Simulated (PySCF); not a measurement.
**Substituent effects on chemical shifts**

Parent skeleton `[CH2:1]=[CH:2][C:3](=[O:4])[SiH2:5][F:6]`; one hydrogen on atom 5 is replaced by X. Hydrogens on one atom are averaged.

- σ from GIAO-PBE0/pcSseg-1
- GFN2-xTB geometry
- code: PySCF 2.14
- no solvent, relativity neglected, one conformer

Scale: ¹³C and ²⁹Si and ¹H against TMS; H2O for ¹⁷O; CFCl3 for ¹⁹F (reference shieldings calculated alike).

Parent (X = H): C1 144.7, C2 150.2, C3 233.5, O4 865.4, Si5 -20.9, F6 -220.7, H(C1) 6.91, H(C2) 6.58, H(Si5) 5.17 ppm. Effects are Δδ = δ(X) − δ(H), positive for deshielding.

(1) Order these by the shift of O4, most shielded first.
A. X = CH3
B. X = tBu
C. X = vinyl
D. X = C2H5
E. X = ethynyl

(2) Order these by the shift of H(Si5), most shielded first.
A. X = OCHO
B. X = tBu
C. X = ethynyl
D. X = C2H5

(3) Order these by the shift of H(C1), most shielded first.
A. X = ethynyl
B. X = tBu
C. X = nPr

Results:

(1) C (-76.3 ppm), E (-66.9 ppm), D (-63.7 ppm), A (-61.7 ppm), B (-22.3 ppm).

(2) C (-0.32 ppm), D (-0.20 ppm), A (-0.04 ppm), B (+0.11 ppm).

(3) C (-0.67 ppm), A (-0.53 ppm), B (+0.01 ppm).

Unscaled 19F shifts against computed CFCl3 carry errors that often reach 10 to 50 ppm. Unscaled 17O shifts of doubly bonded oxygen tend to come out too high, by tens of ppm or more. Experimental scales use liquid or dissolved standards, which lie at an offset from isolated H2O (liquid H2O: subtract about 36 ppm).

Cost: 8 timed runs behind this (PBE0/pcSseg-1 NMR shielding; inputs of 11 to 23 atoms) needed 10 to 88 s of wall time each (median 49 s), on one thread of Arm Neoverse N1 or Arm Neoverse V2. The hosts were shared with other jobs, which can slow a run.
